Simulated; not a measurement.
Reactions of AlH₉N₂Si₂, SMILES `N[Si](N)([AlH2])[SiH3]`.

Program: an electronic-structure code. Geometries: PBE0-D4/def2-TZVP. ΔE: electronic, gas phase. CCSD(T)/CBS is the MP2 limit (def2-TZVPP, def2-QZVPP) plus CCSD(T) − MP2 in def2-TZVPP, frozen cores. This one scheme is used for every species. For Se outer-core shells are correlated without core-valence functions, which leaves a few kJ/mol of doubt a bond. Scalar relativity is left out up to krypton. Each species was taken in one conformer, which may not be the lowest.

```
                                                                                         reaction  MP2/CBS(def2) (kcal/mol)  CCSD(T)/CBS(def2) (kcal/mol)
           `N[Si](N)([AlH2])[SiH3]` + `S[SiH]1CC1` → `[AlH2][C@H]1C[Si@@H]1S` + `N[SiH](N)[SiH3]`                     -12.5                         -10.1
            `N[Si](N)([AlH2])[SiH3]` + `CB(F)[SiH2]O` → `N[Si](N)(O)[SiH3]` + `CB(F)[SiH2][AlH2]`                     -16.1                         -16.3
`N[Si](N)([AlH2])[SiH3]` + `[SiH3][SiH2][SiH3]` → `[AlH2][SiH]([SiH3])[SiH3]` + `N[SiH](N)[SiH3]`                      -9.4                          -8.6
                         `N[Si](N)([AlH2])[SiH3]` + `C=CC` → `C=[C](C)[AlH2]` + `N[SiH](N)[SiH3]`                      -5.4                          -3.5
                           `N[Si](N)([AlH2])[SiH3]` + `N=CO` → `N=C[O][AlH2]` + `N[SiH](N)[SiH3]`                     -34.2                         -32.4
                  `N[Si](N)([AlH2])[SiH3]` + `C=C(S)Cl` → `N[Si](N)([SiH3])Cl` + `C=[C]([AlH2])S`                     -54.2                         -51.6
              `N[Si](N)([AlH2])[SiH3]` + `O[SiH]1C=N1` → `N[Si](O)([AlH2])[SiH3]` + `N[SiH]1C=N1`                      -2.0                          -1.9
                  `N[Si](N)([AlH2])[SiH3]` + `N[SiH2]F` → `F[SiH2][NH][AlH2]` + `N[SiH](N)[SiH3]`                     -30.6                         -28.7
                 `N[Si](N)([AlH2])[SiH3]` + `N=C[SeH]` → `[AlH2]/[N]=C\[SeH]` + `N[SiH](N)[SiH3]`                     -29.5                         -26.7
```

Largest T1 diagnostic: 0.015, for `N=C[O][AlH2]`.

Wall times of runs on species here (6 to 14 atoms): PBE0-D4/def2-TZVPP single point (23 runs), 0.85 to 6.5 s each on 2 to 4 threads, plus one NVIDIA H100 GPU for one of the runs; PBE0-D4/def2-TZVP relaxation (23 runs), 7.5 s to 2.1 min each on 2 to 4 threads, plus one NVIDIA H100 GPU for one of the runs; CCSD(T)/def2-TZVPP single point (23 runs), 3.5 s to 19 min each on 2 to 4 threads, plus one NVIDIA H100 GPU for one of the runs; CCSD(T)/def2-QZVPP single point, 9.2 min on 2 threads. They ran on various AMD EPYC, Arm Neoverse and Intel Xeon processors (where recorded). Some hosts and some GPUs were shared with other jobs. The program was a development build.
